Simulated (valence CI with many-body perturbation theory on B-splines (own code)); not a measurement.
The 24-electron sequence from As9+ to Bk73+

Level of theory: valence CI with perturbative core correlation (CI+MBPT): six valence electrons over a frozen Dirac-Fock core [Ar], radial functions for each j: 7 s, 7 p, 8 d, 6 f, 4 g, 1 h, with the one-electron correlation potential Σ1, the two-electron term Σ2, the three-electron term Σ3, Breit, model QED; selected CI, second order for the rest, scaled by the run's own slope (own B-spline code, finite nucleus). Basis and details of the method differ along the sequence, and some ions are missing.

Excitation energies in eV above the lowest level of each ion. Labels name the leading LS component, so a column can jump where levels mix; a blank means that no level of the computed list carries the label, and where several do, the lowest of them is shown. The ionisation energies from NIST are mostly theoretical or semi-empirical. By estimate, terms of the open shell hold to 2 to 4 % up to charges of about 25 and to about 1 % beyond; near the neutral end and where shells cross, configurations can be misplaced by 0.1 to 0.6 eV.

| Ion | Lowest level | IE (eV) | IE, NIST (eV) | 3d6 5D_4 | 3d6 5D_2 | 3d6 5D_0 | 3d6 3P_2 | 3d6 3H_6 | 3d6 3H_4 | 3d6 3F_3 |
| --- | --- | --- | --- | --- | --- | --- | --- | --- | --- | --- |
| As9+ | 3d6 5D_4 | 247.31 | 247 ± 2.2 | 0 | 0.6183 | 0.8406 | 5.078 | 5.165 | 5.262 | 5.853 |
| Br11+ | 3d6 5D_4 | 338.89 | 338 ± 2.5 | 0 | 0.9033 | 1.202 | 5.781 | 5.955 | 5.933 | 6.778 |
| Rb13+ | 3d6 5D_4 | 443.03 | 443 ± 3 | 0 | 1.260 | 1.677 | 6.507 | 6.765 | 6.541 | 7.748 |
| Zr16+ | 3d6 5D_4 | 622.54 | 622 ± 3 | 0 | 1.918 | 2.618 | 7.736 | 7.981 | 9.903 | 9.344 |
| Mo18+ | 3d6 5D_4 | 757.69 | 758 ± 3 | 0 | 2.409 | 3.414 | 8.745 | 8.915 | 11.50 | 10.54 |
| Ru20+ | 3d6 5D_4 | 905.2 | 905 ± 4 | 0 | 2.822 | 4.364 | 9.932 | 9.966 | 8.525 | 11.89 |
| Pd22+ | 3d6 5D_4 | 1065.1 | 1065 ± 4 | 0 | 3.360 | 5.541 | 11.66 | 11.26 | 9.185 | 13.41 |
| Cd24+ | 3d6 5D_4 | 1237.2 | 1237 ± 4 | 0 | 3.754 | 6.764 |  | 12.67 | 10.04 | 15.18 |
| Sn26+ | 3d6 5D_4 | 1421.6 | 1421 ± 4 | 0 | 4.088 | 8.091 |  | 14.33 | 11.13 | 17.23 |
| Te28+ | 3d6 5D_4 | 1618.1 | 1618 ± 4 | 0 |  | 9.496 | 4.377 | 16.30 | 12.54 | 19.61 |
| Xe30+ | 3d6 5D_4 | 1826.8 | 1826 ± 4 | 0 | 24.65 | 10.95 | 4.641 | 18.64 |  | 22.38 |
| Bk73+ | 3d6 3F_4 | 9239.8 | 9240 ± 90 | 243.3 |  |  | 12.48 | 252.1 |  | 290.4 |

(1) Does the computed ground configuration or its J change in this range?

Shares of the ionisation energy in eV, for some of the ions:

| Ion | Σ1 | Σ2 | Σ3 | Breit | QED |
| --- | --- | --- | --- | --- | --- |
| As9+ | 1.82 | 7.35 | 0.133 | -0.0255 | 0.0108 |
| Rb13+ | 2.02 | 8.86 | 0.173 | -0.0787 | 0.0186 |
| Mo18+ | 2.16 | 10.2 | 0.210 | -0.191 | 0.0310 |
| Pd22+ | 2.22 | 10.9 | 0.330 | -0.322 | 0.0428 |
| Sn26+ | 2.26 | 11.5 | 0.364 | -0.474 | 0.0542 |
| Xe30+ | 2.26 | 11.9 | 0.362 | -0.609 | 0.0607 |

Results:

(1) No, it stays 3d6 with J = 4; its leading component is 98 % 5D at the start and 43 % 3F at the end, where the leading jj configuration holds 100 %.

Timing: 12 timed runs behind this took 4.4 to 31 min of wall time each (median 11 min), on one thread of Arm Neoverse N1 or Intel Xeon at 2.3 GHz. The hosts were shared, so the times are rough.
